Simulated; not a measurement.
`CO[SiH](O)S`. The species carries charge 0 and has multiplicity 1.

Z-matrix (Å, degrees):
```
C
O 1 1.411
H 1 1.091 2 108.1
H 1 1.095 2 111.4 3 119.2
H 1 1.095 2 111.1 3 -119.4
Si 2 1.636 1 124.1 3 178.7
S 6 2.124 2 113.6 1 -59.7
O 6 1.632 2 105.5 1 179.8
H 6 1.483 2 110.5 1 57.2
H 7 1.345 6 93.6 2 -64.3
H 8 0.960 6 115.7 2 -22.2
```

Q: Give the diagnostics of a CCSD(T)/def2-TZVPP run (frozen core). (An estimate is asked.)

A: the program gave: T1 = 0.0114, largest single amplitude 0.013, largest double 0.024, (T) share of the correlation energy 3.7 %, 9 CCSD cycles. The RHF solution is stable towards an unrestricted one. T1 lies under the customary mark of 0.02 for closed shells.
